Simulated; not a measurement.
Consider the redistribution: `[F][Al]([F])[O]CC(F)(F)F` + `[SH][GaH2]` → `[F][Al]([F])[SH]` + `FC(F)(F)C[O][GaH2]`.

Calculated with an electronic-structure code (gas phase, PBE0-D4/def2-TZVP geometries, no zero-point term in ΔE). CCSD(T)/CBS adds triple-zeta CCSD(T) − MP2 to the extrapolated MP2 energy (def2 sets, frozen cores). Functionals use def2-TZVPP. B3LYP here is the variant with VWN-RPA as its local correlation; programs differ in this. HSE06 is defined as in plane-wave codes. For Ga outer-core shells are correlated without core-valence functions, which leaves a few kJ/mol of doubt a bond. Scalar relativity is left out up to krypton. One conformer a species, not always the lowest. Close contacts that the SMILES don't draw, and that count in the energies: F···Al 2.03 Å in `[F][Al]([F])[O]CC(F)(F)F`.

`[F][Al]([F])[O]CC(F)(F)F`:

```xyz
11

F     1.783   -1.121    2.082
Al    1.546   -0.143    0.791
F     2.799    0.118   -0.236
O     0.258    0.996    0.843
C    -0.678    0.936   -0.170
C    -0.946   -0.519   -0.517
F    -1.379   -0.732   -1.738
F     0.315   -1.189   -0.434
F    -1.717   -1.156    0.337
H    -1.633    1.378    0.135
H    -0.348    1.431   -1.094
```

`[SH][GaH2]`:

Z-matrix (Å, degrees):
```
Ga
S 1 2.199
H 1 1.559 2 115.2
H 1 1.560 2 118.1 3 -180.0
H 2 1.343 1 95.0 3 180.0
```

`[F][Al]([F])[SH]`:

```xyz
5

F    -1.479    0.272   -0.970
Al   -0.324   -0.495   -0.098
F    -0.452   -2.105    0.156
S     1.352    0.584    0.713
H     0.902    1.744    0.199
```

`FC(F)(F)C[O][GaH2]`:

```xyz
11

F     2.216    0.545   -0.325
C     1.290   -0.403   -0.468
F     1.920   -1.568   -0.653
F     0.615   -0.126   -1.601
C     0.349   -0.482    0.718
O    -0.354    0.700    0.872
Ga   -1.870    1.043   -0.040
H    -0.288   -1.361    0.547
H     0.964   -0.676    1.604
H    -2.308    2.528    0.056
H    -2.534   -0.199   -0.711
```

```json
{"level": "LDA (SPW92)", "ΔE (kcal/mol)": "15.9", "difference from CCSD(T)/CBS": "0.9"}
{"level": "r2SCAN-D4", "ΔE (kcal/mol)": "15.8", "difference from CCSD(T)/CBS": "0.8"}
{"level": "PBE0-D4", "ΔE (kcal/mol)": "14.5", "difference from CCSD(T)/CBS": "-0.5"}
{"level": "B3LYP-D4", "ΔE (kcal/mol)": "14.0", "difference from CCSD(T)/CBS": "-1.0"}
{"level": "HSE06-D4", "ΔE (kcal/mol)": "14.5", "difference from CCSD(T)/CBS": "-0.5"}
{"level": "BHLYP-D4", "ΔE (kcal/mol)": "15.2", "difference from CCSD(T)/CBS": "0.2"}
{"level": "ωB97M-V", "ΔE (kcal/mol)": "15.2", "difference from CCSD(T)/CBS": "0.2"}
{"level": "PBE", "ΔE (kcal/mol)": "13.3", "difference from CCSD(T)/CBS": "-1.7"}
{"level": "r2SCAN", "ΔE (kcal/mol)": "15.8", "difference from CCSD(T)/CBS": "0.8"}
{"level": "PBE0", "ΔE (kcal/mol)": "14.5", "difference from CCSD(T)/CBS": "-0.5"}
{"level": "r2SCANh", "ΔE (kcal/mol)": "16.0", "difference from CCSD(T)/CBS": "1.0"}
{"level": "LC-ωPBE", "ΔE (kcal/mol)": "14.1", "difference from CCSD(T)/CBS": "-0.9"}
{"level": "CCSD(T)/def2-SVP", "ΔE (kcal/mol)": "15.4", "difference from CCSD(T)/CBS": "0.4"}
{"level": "SCS-MP2/def2-TZVPP", "ΔE (kcal/mol)": "13.7", "difference from CCSD(T)/CBS": "-1.3"}
{"level": "MP2/CBS(def2)", "ΔE (kcal/mol)": "14.7", "difference from CCSD(T)/CBS": "-0.3"}
{"level": "CCSD/CBS(def2)", "ΔE (kcal/mol)": "14.9", "difference from CCSD(T)/CBS": "-0.1"}
{"level": "CCSD(T)/CBS", "ΔE (kcal/mol)": "15.0", "difference from CCSD(T)/CBS": "0"}
```

Largest T1 diagnostic among the species: 0.014.

From BLYP to BHLYP (50 % exact exchange), in def2-TZVPP and without D4, ΔE moves by +2.4 kcal/mol. Leaving LDA and LC-ωPBE aside and taking each functional with its dispersion term where it has one, the values, not all of them listed here, spread over 3.9 kcal/mol, from revPBE-D4 to r2SCAN0-D4. LDA lies +2.7 kcal/mol from PBE without D4.

CCSD(T)/CBS has its own doubt, a few kJ/mol and more with outer-core shells, so smaller differences from it don't rank the levels.

Wall-clock times of runs on species here (5 to 11 atoms): HSE06-D4/def2-TZVPP single point (2 runs), 1.3 to 1.6 s each on 2 threads; PBE0-D4/def2-TZVPP single point (4 runs), 1.1 to 13 s each on 2 to 4 threads, plus one NVIDIA H100 GPU for one of the runs; r2SCAN-D4/def2-TZVPP single point (4 runs), 1.8 to 13 s each on 2 to 4 threads, plus one NVIDIA H100 GPU for one of the runs; CCSD(T)/def2-SVP single point (4 runs), 0.7 to 27 s each on 2 to 4 threads, plus one NVIDIA H100 GPU for one of the runs; LC-wPBE/def2-TZVPP single point (2 runs), 3.8 to 18 s each on 2 to 4 threads, plus one NVIDIA H100 GPU for one of the runs; PBE0-D4/def2-TZVP vibrational analysis (3 runs), 26 s to 4.6 min each on 2 to 4 threads. They ran on AMD EPYC 7R13 or Arm Neoverse V2 (where recorded). Some hosts and some GPUs were shared with other jobs. The program was a development build.
